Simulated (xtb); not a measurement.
xtb input (GFN2-xTB):

```bash
xtb mol.xyz --gfn 2 --ohess tight --chrg -1 --uhf 0
```
mol.xyz:
```
5

B     -0.18159736    -0.30066162    -0.25852263
H     -0.85672661    -0.73083312    -1.10571333
O     -0.03535094     1.08258866    -0.20155350
H      0.46306687     1.41476657     0.54342845
Se     0.65431663    -1.51562334     0.96622062
```

End of the output:

```
optimized geometry written to: xtbopt.xyz

           -------------------------------------------------
          | TOTAL ENERGY               -9.818513995163 Eh   |
          | TOTAL ENTHALPY             -9.787133437849 Eh   |
          | TOTAL FREE ENERGY          -9.818505551930 Eh   |
          | GRADIENT NORM               0.000179422420 Eh/α |
          | HOMO-LUMO GAP               4.675291356217 eV   |
           -------------------------------------------------

------------------------------------------------------------------------
------------------------------------------------------------------------
 total:
 SCF:
 ANC optimizer:
 analytical hessian:
```
